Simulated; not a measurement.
Reactions of Cl$_{2}$FH$_{3}$OSi$_{2}$ (`F[SiH2]O[SiH](Cl)Cl`).

Isolated molecules relaxed with PBE0-D4/def2-TZVP; ΔE leaves out vibrations. CCSD(T)/CBS adds triple-zeta CCSD(T) − MP2 to the extrapolated MP2 energy (def2 sets, frozen cores). This one scheme is used for every species. DFT in def2-TZVPP. B3LYP here is the variant with VWN-RPA as its local correlation; programs differ in this. Each species was taken in one conformer, which may not be the lowest.

```json
{"reaction": "`F[SiH2]O[SiH](Cl)Cl` + HCl → `Cl[SiH2]O[SiH](Cl)Cl` + H–F", "B3LYP-D4 (kcal/mol)": "11.1", "CCSD(T)/CBS(def2) (kcal/mol)": "10.3"}
{"reaction": "`F[SiH2]O[SiH](Cl)Cl` → `Cl[Si]Cl` + `O[SiH2]F`", "B3LYP-D4 (kcal/mol)": "61.8", "CCSD(T)/CBS(def2) (kcal/mol)": "64.7"}
{"reaction": "`F[SiH2]O[SiH](Cl)Cl` + `CO[SiH2]N` → `CO[SiH2]N[SiH2]F` + `O[SiH](Cl)Cl`", "B3LYP-D4 (kcal/mol)": "12.2", "CCSD(T)/CBS(def2) (kcal/mol)": "11.6"}
{"reaction": "`F[SiH2]O[SiH](Cl)Cl` + H₂ → `F[SiH2]O[SiH2]Cl` + HCl", "B3LYP-D4 (kcal/mol)": "20.0", "CCSD(T)/CBS(def2) (kcal/mol)": "20.0"}
{"reaction": "`F[SiH2]O[SiH](Cl)Cl` → `O[SiH](F)[SiH](Cl)Cl`", "B3LYP-D4 (kcal/mol)": "31.8", "CCSD(T)/CBS(def2) (kcal/mol)": "33.1"}
{"reaction": "`F[SiH2]O[SiH](Cl)Cl` → `O[Si@H](Cl)[Si@H](F)Cl`", "B3LYP-D4 (kcal/mol)": "33.0", "CCSD(T)/CBS(def2) (kcal/mol)": "34.4"}
{"reaction": "`F[SiH2]O[SiH](Cl)Cl` + `O[SiH2]C[SiH](O)O` → `O[SiH](O)C[SiH](Cl)Cl` + `O[SiH2]O[SiH2]F`", "B3LYP-D4 (kcal/mol)": "-2.7", "CCSD(T)/CBS(def2) (kcal/mol)": "-3.1"}
{"reaction": "`F[SiH2]O[SiH](Cl)Cl` → `F[Si](Cl)(Cl)O[SiH3]`", "B3LYP-D4 (kcal/mol)": "1.2", "CCSD(T)/CBS(def2) (kcal/mol)": "1.5"}
{"reaction": "`F[SiH2]O[SiH](Cl)Cl` + `OBS` → `F[SiH2]OBS` + `O[SiH](Cl)Cl`", "B3LYP-D4 (kcal/mol)": "3.8", "CCSD(T)/CBS(def2) (kcal/mol)": "4.2"}
{"reaction": "`F[SiH2]O[SiH](Cl)Cl` + H₂ → `[SiH3]O[SiH](Cl)Cl` + H–F", "B3LYP-D4 (kcal/mol)": "31.6", "CCSD(T)/CBS(def2) (kcal/mol)": "31.0"}
```

Largest T1 diagnostic: 0.013, for `OBS`.

Wall times of runs on species here (2 to 14 atoms): PBE0-D4/def2-TZVPP single point (20 runs), 0.05 to 13 s each on 2 to 4 threads, plus one NVIDIA H100 GPU for 4 of the runs; PBE0-D4/def2-TZVP vibrational analysis (11 runs), 0.15 s to 3.2 min each on 2 to 4 threads. They ran on various AMD EPYC, Arm Neoverse and Intel Xeon processors (where recorded). Some hosts and some GPUs were shared, so the times are rough. The program was a development build.
